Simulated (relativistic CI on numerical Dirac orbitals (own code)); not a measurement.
Electric-dipole lines of Fl⁹²⁺

Calculated at this level of theory: Dirac-Coulomb-Breit CI, orbitals from a KLI potential per configuration, model QED (radiative potential, 1s self-energy scaled to tabulated hydrogen-like ionisation energies up to Z = 110 and extrapolated), unscaled Slater integrals (own radial code, finite nucleus).

Configurations in the expansion (outside the closed core [Ne]): 3s2 3p6 3d4, 3s2 3p5 3d5, 3s2 3p4 3d6, 3s 3p6 3d5, 3p6 3d6, 3s2 3p6 3d3 4s, 3s 3p5 3d6, 3s2 3p6 3d3 4p, 3s2 3p4 3d5 4s, 3s2 3p6 3d3 4d, 3s2 3p5 3d4 4s, 3s2 3p6 3d3 4f, 3s2 3p6 3d2 4s2, 3s2 3p4 3d5 4p, 3s2 3p5 3d4 4p, 3s2 3p6 3d2 4s 4p, 3s2 3p6 3d2 4s 4d, 3s2 3p6 3d3 5s, 3s2 3p5 3d3 4s2, 3s2 3p6 3d2 4p2, 3s2 3p6 3d3 5p, 3s2 3p6 3d2 4p 4d, 3s 3p6 3d4 4s, 3s2 3p5 3d3 4s 4p, 3s2 3p6 3d3 5d, 3s2 3p6 3d3 5g, 3p6 3d5 4s. Levels of other configurations are missing.

```
λ vac (Å)                   Lower                    Upper   A (s⁻¹)  log gf  S velocity/length
   3.2629   3s2 3p6 3d4 3H_5 [11]  3s2 3p5 3d5 3F°_4 [368]  1.33e+14    0.28               0.94
   3.2695    3s2 3p6 3d4 3H_4 [8]  3s2 3p5 3d5 3D°_3 [366]  1.22e+14    0.14               0.95
   3.2741   3s2 3p6 3d4 1I_6 [12]  3s2 3p5 3d5 3G°_5 [367]  2.32e+14    0.61               0.93
   3.2909    3s2 3p6 3d4 1G_4 [3]  3s2 3p5 3d5 3D°_3 [350]  2.11e+14    0.38               0.95
   3.3053    3s2 3p6 3d4 3F_3 [5]  3s2 3p5 3d5 3D°_3 [350]  8.59e+13   -0.01               0.98
   3.3092    3s2 3p6 3d4 1D_2 [4]  3s2 3p5 3d5 3P°_2 [349]  1.19e+14   -0.01               0.98
   3.3307   3s2 3p6 3d4 1I_6 [12]  3s2 3p5 3d5 3H°_6 [358]  1.18e+14    0.40               0.97
   3.4131  3s2 3p5 3d5 3H°_6 [25]    3s 3p6 3d5 3G_5 [378]  1.38e+14    0.42               0.97
   3.4179   3s2 3p5 3d5 3F°_4 [9]    3s 3p6 3d5 3D_3 [353]  2.32e+14    0.45               0.99
   3.4227  3s2 3p5 3d5 5F°_5 [27]    3s 3p6 3d5 3F_4 [377]  1.99e+14    0.50               0.98
   3.4263  3s2 3p5 3d5 7P°_4 [24]    3s 3p6 3d5 7S_3 [375]  2.12e+14    0.42               0.99
   10.540   3s2 3p6 3d4 1I_6 [12]  3s2 3p5 3d5 1H°_5 [133]  1.15e+13    0.33               0.79
   10.570    3s2 3p6 3d4 3F_3 [5]   3s2 3p5 3d5 3D°_2 [69]  1.22e+13    0.01               0.84
   10.585    3s2 3p6 3d4 1G_4 [3]   3s2 3p5 3d5 1G°_4 [64]  1.28e+13    0.29               0.94
   10.598   3s2 3p6 3d4 3H_5 [11]  3s2 3p5 3d5 3G°_4 [125]  1.07e+13    0.21               0.83
   10.605    3s2 3p6 3d4 1G_4 [3]   3s2 3p5 3d5 3F°_3 [63]  9.48e+12    0.05               0.84
   10.629    3s2 3p6 3d4 3F_3 [5]   3s2 3p5 3d5 3F°_3 [67]  1.01e+13    0.08               0.94
   10.673    3s2 3p6 3d4 1D_2 [4]   3s2 3p5 3d5 3D°_2 [65]  1.10e+13   -0.03               0.97
   10.772   3s2 3p6 3d4 3H_5 [11]  3s2 3p5 3d5 3H°_5 [114]  9.14e+12    0.24               0.94
   10.789   3s2 3p6 3d4 1I_6 [12]  3s2 3p5 3d5 1I°_6 [115]  9.99e+12    0.36               0.95
```

Terms are leading LS components. Brackets give the number of a level in order of energy, since labels repeat. The list gives strong lines, with weight on those to low levels, among the lowest 400 of 9888 levels, so that lines to higher ones, which can be the strongest, are missing. Levels whose partners in the same complex of configurations lie outside the list can be far off, and so can their lines. Rates are taken at the computed energies, electric ones in the length gauge. A velocity-to-length ratio far from 1 marks an uncertain rate.

At this charge energies of transitions that change n are usually good to better than 1 %, and those within a shell (Δn = 0) to a few per cent.

LS names give the leading component of a level, which can be under half, so a name can repeat, a term be missing and a line seem to break the LS rules.

Run time: the calculation behind this took 24 s of wall time on one thread (processor not recorded).
